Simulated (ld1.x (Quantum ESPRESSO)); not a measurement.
V: PAW pseudisation with PBEsol, scalar-relativistic reference atom.

The input file (ld1.x (Quantum ESPRESSO) 7.5):

```
&input
   title='V', zed=23., rel=1, dft='PBESOL', iswitch=3,
   config='[Ar] 3d3 4s2 4p0',
   nld=3, rlderiv=1.80, eminld=-7.0, emaxld=5.0, deld=0.02
 /
 &inputp
   pseudotype=3, lpaw=.true., tm=.true., lloc=-2, rcloc=1.15,
   nlcc=.true., new_core_ps=.true., rcore=0.75,
   which_augfun='BESSEL', rmatch_augfun=1.25,
   file_pseudopw='V.UPF', file_wfcaegen='ae.wfc', file_wfcncgen='nc.wfc', file_beta='beta', file_chi='chi', file_wfcusgen='us.wfc'
 /
6
3S  1  0   2.00   0.00  1.35  1.65  0.0
4S  2  0   2.00   0.00  1.35  1.65  0.0
3P  2  1   6.00   0.00  1.50  1.65  0.0
4P  3  1   0.00   0.00  1.50  1.65  0.0
3D  3  2   3.00   0.00  1.25  1.50  0.0
3D  3  2   0.00   0.45  1.25  1.50  0.0
 &test
   configts(1)='3s2 3p6 3d3 4s2 4p0'
 /
```

Command:

```bash
ld1.x < V.in > V.out
```

Output (shortened: banner, matrices, multipoles, cross overlaps and the repeated all-electron block are left out):

```
Program LD1 v.7.5
     --------------------------- All-electron run ----------------------------

     V
     scalar relativistic calculation

     atomic number is 23.00
     dft =PBESOL   lsd =0 sic =0 latt =0  beta=0.20 tr2=1.0E-14
     Exchange-correlation= PBESOL
                           (   1   4  10   8   0   0   0)
     mesh =1181 r(mesh) = 100.93793 a.u. xmin = -7.00 dx = 0.01250
     1 Ry =  13.60569312 eV, c = 137.03599908

     n l     nl                  e(Ry)          e(Ha)          e(eV)
     1 0     1S 1( 2.00)      -393.8337      -196.9169     -5358.3810
     2 0     2S 1( 2.00)       -44.2380       -22.1190      -601.8891
     2 1     2P 1( 6.00)       -36.9544       -18.4772      -502.7899
     3 0     3S 1( 2.00)        -5.1474        -2.5737       -70.0346
     3 1     3P 1( 6.00)        -3.2300        -1.6150       -43.9468
     3 2     3D 1( 3.00)        -0.3810        -0.1905        -5.1837
     4 0     4S 1( 2.00)        -0.3466        -0.1733        -4.7157
     4 1     4P 1( 0.00)        -0.1048        -0.0524        -1.4254

     final scf error:  4.9E-15 reached in  28 iterations

     Etot =   -1895.971570 Ry,    -947.985785 Ha,  -25796.007356 eV

     Ekin =    1913.287696 Ry,     956.643848 Ha,   26031.605244 eV
     Encl =   -4514.877961 Ry,   -2257.438980 Ha,  -61428.044020 eV
     Eh   =     793.754128 Ry,     396.877064 Ha,   10799.575083 eV
     Exc  =     -88.135434 Ry,     -44.067717 Ha,   -1199.143662 eV

     normalization and overlap integrals

     s(1S/1S) =  1.000000  <r> =   0.0665  <r2> =    0.0059  r(max) =   0.0435
     s(2S/2S) =  1.000000  <r> =   0.3085  <r2> =    0.1125  r(max) =   0.2565
     s(2P/2P) =  1.000000  <r> =   0.2743  <r2> =    0.0927  r(max) =   0.2074
     s(3S/3S) =  1.000000  <r> =   0.9493  <r2> =    1.0402  r(max) =   0.8204
     s(3P/3P) =  1.000000  <r> =   1.0173  <r2> =    1.2210  r(max) =   0.8411
     s(3D/3D) =  1.000000  <r> =   1.4493  <r2> =    2.8542  r(max) =   0.8954
     s(4S/4S) =  1.000000  <r> =   3.3373  <r2> =   12.8724  r(max) =   2.7580
     s(4P/4P) =  1.000000  <r> =   4.6680  <r2> =   25.8837  r(max) =   3.6310

     ------------------------ End of All-electron run ------------------------

     --------------------- Generating PAW atomic setup --------------------

      Generating local potential from pseudized AE potential:
      Matching radius rcloc =   1.1500
      Enforcing V''(0)=0 (lloc=-2)

      Local pseudo, rcloc= 1.150 Estimated cut-off energy=    23.56 Ry

      Computing core charge for nlcc:

       r > 0.75 : true rho core
      Core charge pseudized with two Bessel functions
      Integrated core pseudo-charge :   1.68
      Wfc-us  3S rcutus= 1.632  Estimated cut-off energy=    20.52 Ry
      Wfc-us  4S rcutus= 1.632  Estimated cut-off energy=    42.16 Ry
      Wfc-us  3P rcutus= 1.632  Estimated cut-off energy=    31.52 Ry
      Wfc-us  4P rcutus= 1.632  Estimated cut-off energy=    58.54 Ry
      Wfc-us  3D rcutus= 1.514  Estimated cut-off energy=    49.92 Ry
      Wfc-us  3D rcutus= 1.514  Estimated cut-off energy=    55.23 Ry

     Required augmentation: BESSEL   radius:    1.250000
     Suggested rho cutoff for augmentation:  63.05 Ry

     Estimated PAW energy = -211.342320 Ryd

     ------------------- End of pseudopotential generation -------------------

     Computing logarithmic derivative in   1.79190
     Computing logarithmic derivative in   1.79190
     Computing the partial wave expansion
     R is outside the sphere for l=    0 j= 0.00
     R is outside the sphere for l=    0 j= 0.00
     R is outside the sphere for l=    1 j= 0.00
     R is outside the sphere for l=    1 j= 0.00
     R is outside the sphere for l=    2 j= 0.00
     R is outside the sphere for l=    2 j= 0.00

     ---------------------- Testing the pseudopotential ----------------------

     V
     scalar relativistic calculation

     atomic number is 23.00   valence charge is 13.00
     dft = SLA  PW   PSX  PSC   lsd =0 sic =0 latt =0  beta=0.20 tr2=1.0E-14
     mesh =1181 r(mesh) = 100.93793 xmin = -7.00 dx = 0.01250

     n l     nl             e AE (Ry)        e PS (Ry)    De AE-PS (Ry)
     1 0     3S   1( 2.00)       -5.14744       -5.14741       -0.00003
     2 1     3P   1( 6.00)       -3.23003       -3.23000       -0.00003
     3 2     3D   1( 3.00)       -0.38100       -0.38098       -0.00002
     2 0     4S   1( 2.00)       -0.34660       -0.34659       -0.00001
     3 1     4P   1( 0.00)       -0.10476       -0.10476       -0.00000

     eps = 4.6E-15  iter =  6

     Etot =   -1895.971570 Ry,    -947.985785 Ha,  -25796.007356 eV
     Etotps =  -211.342314 Ry,    -105.671157 Ha,   -2875.458662 eV

     Ekin =     166.520387 Ry,      83.260194 Ha,    2265.625286 eV
     Encl =    -406.165673 Ry,    -203.082836 Ha,   -5526.165498 eV
     Ehrt =     116.438490 Ry,      58.219245 Ha,    1584.226356 eV
     Ecxc =     -88.135518 Ry,     -44.067759 Ha,   -1199.144805 eV
     (Ecc =      -3.456556 Ry,      -1.728278 Ha,     -47.028840 eV)

     ---------------------- End of pseudopotential test ----------------------
```

Generation and configuration tests took about 1.6 s on one core of a shared server CPU.

Transferability test of the new file with ld1.x, input:

```
&input
   title='V', zed=23., rel=1, dft='PBESOL', iswitch=2,
   config='[Ar] 3d3 4s2 4p0'
 /
 &test
   file_pseudo='V.UPF', nconf=8,
   configts(1)='3s2 3p6 3d3 4s2 4p0',
   configts(2)='3s2 3p6 3d3 4s1 4p0',
   configts(3)='3s2 3p6 3d3 4s0 4p0',
   configts(4)='3s2 3p6 3d2 4s0 4p0',
   configts(5)='3s2 3p6 3d2 4s2 4p0',
   configts(6)='3s2 3p6 3d3 4s1 4p1',
   configts(7)='3s2 3p6 3d3 4s0 4p2',
   configts(8)='3s2 3p6 3d3.5 4s1.5 4p0'
 /
```

```bash
ld1.x < V.test.in > V.test.out
```

Pseudopotential blocks of its output, shortened (energy terms left out):

```
     ---------------------- Testing the pseudopotential ----------------------

     n l     nl             e AE (Ry)        e PS (Ry)    De AE-PS (Ry)
     1 0     3S   1( 2.00)       -5.14744       -5.14741       -0.00003
     2 1     3P   1( 6.00)       -3.23003       -3.23000       -0.00003
     3 2     3D   1( 3.00)       -0.38100       -0.38098       -0.00002
     2 0     4S   1( 2.00)       -0.34660       -0.34659       -0.00001
     3 1     4P   1( 0.00)       -0.10476       -0.10476       -0.00000

     eps = 3.8E-15  iter =  6

     Etot =   -1895.971570 Ry,    -947.985785 Ha,  -25796.007356 eV
     Etotps =  -211.342314 Ry,    -105.671157 Ha,   -2875.458673 eV

     ---------------------- End of pseudopotential test ----------------------

          ---------------------- Testing the pseudopotential ----------------------

     n l     nl             e AE (Ry)        e PS (Ry)    De AE-PS (Ry)
     1 0     3S   1( 2.00)       -5.70658       -5.70634       -0.00024
     2 1     3P   1( 6.00)       -3.78986       -3.78974       -0.00012
     3 2     3D   1( 3.00)       -0.93007       -0.92999       -0.00008
     2 0     4S   1( 1.00)       -0.80127       -0.80123       -0.00005
     3 1     4P   1( 0.00)       -0.50029       -0.50033        0.00004

     eps = 2.3E-15  iter = 12

     Etot =   -1895.401986 Ry,    -947.700993 Ha,  -25788.257764 eV
     Etotps =  -210.772705 Ry,    -105.386353 Ha,   -2867.708744 eV
     dEtot_ae =       0.569584 Ry
     dEtot_ps =       0.569609 Ry,   Delta E=      -0.000025 Ry

     ---------------------- End of pseudopotential test ----------------------

          ---------------------- Testing the pseudopotential ----------------------

     n l     nl             e AE (Ry)        e PS (Ry)    De AE-PS (Ry)
     1 0     3S   1( 2.00)       -6.35983       -6.35943       -0.00041
     2 1     3P   1( 6.00)       -4.44263       -4.44243       -0.00020
     3 2     3D   1( 3.00)       -1.56314       -1.56301       -0.00013
     2 0     4S   1( 0.00)       -1.29150       -1.29144       -0.00005
     3 1     4P   1( 0.00)       -0.93631       -0.93657        0.00026

     eps = 8.9E-15  iter = 12

     Etot =   -1894.358087 Ry,    -947.179044 Ha,  -25774.054802 eV
     Etotps =  -209.728800 Ry,    -104.864400 Ha,   -2853.505689 eV
     dEtot_ae =       1.613483 Ry
     dEtot_ps =       1.613515 Ry,   Delta E=      -0.000032 Ry

     ---------------------- End of pseudopotential test ----------------------

          ---------------------- Testing the pseudopotential ----------------------

     n l     nl             e AE (Ry)        e PS (Ry)    De AE-PS (Ry)
     1 0     3S   1( 2.00)       -7.61131       -7.61126       -0.00004
     2 1     3P   1( 6.00)       -5.67140       -5.67162        0.00021
     3 2     3D   1( 2.00)       -2.71285       -2.71298        0.00014
     2 0     4S   1( 0.00)       -2.01921       -2.01959        0.00038
     3 1     4P   1( 0.00)       -1.58483       -1.58779        0.00296

     eps = 9.4E-15  iter = 12

     Etot =   -1892.237664 Ry,    -946.118832 Ha,  -25745.204971 eV
     Etotps =  -207.608457 Ry,    -103.804228 Ha,   -2824.656951 eV
     dEtot_ae =       3.733906 Ry
     dEtot_ps =       3.733858 Ry,   Delta E=       0.000049 Ry

     ---------------------- End of pseudopotential test ----------------------

          ---------------------- Testing the pseudopotential ----------------------

     n l     nl             e AE (Ry)        e PS (Ry)    De AE-PS (Ry)
     1 0     3S   1( 2.00)       -6.13713       -6.13733        0.00019
     2 1     3P   1( 6.00)       -4.20250       -4.20270        0.00020
     3 2     3D   1( 2.00)       -1.28108       -1.28130        0.00022
     2 0     4S   1( 2.00)       -0.92104       -0.92094       -0.00010
     3 1     4P   1( 0.00)       -0.58508       -0.58536        0.00028

     eps = 1.7E-15  iter = 16

     Etot =   -1895.163386 Ry,    -947.581693 Ha,  -25785.011448 eV
     Etotps =  -210.534131 Ry,    -105.267065 Ha,   -2864.462777 eV
     dEtot_ae =       0.808184 Ry
     dEtot_ps =       0.808183 Ry,   Delta E=       0.000001 Ry

     ---------------------- End of pseudopotential test ----------------------

          ---------------------- Testing the pseudopotential ----------------------

     n l     nl             e AE (Ry)        e PS (Ry)    De AE-PS (Ry)
     1 0     3S   1( 2.00)       -5.25172       -5.25134       -0.00038
     2 1     3P   1( 6.00)       -3.33436       -3.33413       -0.00022
     3 2     3D   1( 3.00)       -0.47849       -0.47838       -0.00011
     2 0     4S   1( 1.00)       -0.40720       -0.40713       -0.00008
     3 1     4P   1( 1.00)       -0.15415       -0.15416        0.00001

     eps = 1.6E-15  iter = 12

     Etot =   -1895.724039 Ry,    -947.862019 Ha,  -25792.639520 eV
     Etotps =  -211.094809 Ry,    -105.547404 Ha,   -2872.091190 eV
     dEtot_ae =       0.247531 Ry
     dEtot_ps =       0.247505 Ry,   Delta E=       0.000026 Ry

     ---------------------- End of pseudopotential test ----------------------

          ---------------------- Testing the pseudopotential ----------------------

     n l     nl             e AE (Ry)        e PS (Ry)    De AE-PS (Ry)
     1 0     3S   1( 2.00)       -5.34656       -5.34566       -0.00090
     2 1     3P   1( 6.00)       -3.42904       -3.42843       -0.00061
     3 2     3D   1( 3.00)       -0.56595       -0.56559       -0.00036
     2 0     4S   1( 0.00)       -0.45695       -0.45676       -0.00019
     3 1     4P   1( 2.00)       -0.19409       -0.19408       -0.00001

     eps = 9.9E-15  iter = 14

     Etot =   -1895.466027 Ry,    -947.733014 Ha,  -25789.129093 eV
     Etotps =  -210.836920 Ry,    -105.418460 Ha,   -2868.582431 eV
     dEtot_ae =       0.505543 Ry
     dEtot_ps =       0.505394 Ry,   Delta E=       0.000149 Ry

     ---------------------- End of pseudopotential test ----------------------

          ---------------------- Testing the pseudopotential ----------------------

     n l     nl             e AE (Ry)        e PS (Ry)    De AE-PS (Ry)
     1 0     3S   1( 2.00)       -4.99675       -4.99664       -0.00012
     2 1     3P   1( 6.00)       -3.08555       -3.08552       -0.00003
     3 2     3D   1( 3.50)       -0.26637       -0.26636       -0.00002
     2 0     4S   1( 1.50)       -0.31267       -0.31267        0.00000
     3 1     4P   1( 0.00)       -0.08798       -0.08800        0.00002

     eps = 6.3E-15  iter = 14

     Etot =   -1895.967749 Ry,    -947.983874 Ha,  -25795.955359 eV
     Etotps =  -211.338433 Ry,    -105.669217 Ha,   -2875.405869 eV
     dEtot_ae =       0.003822 Ry
     dEtot_ps =       0.003881 Ry,   Delta E=      -0.000059 Ry

     ---------------------- End of pseudopotential test ----------------------
```
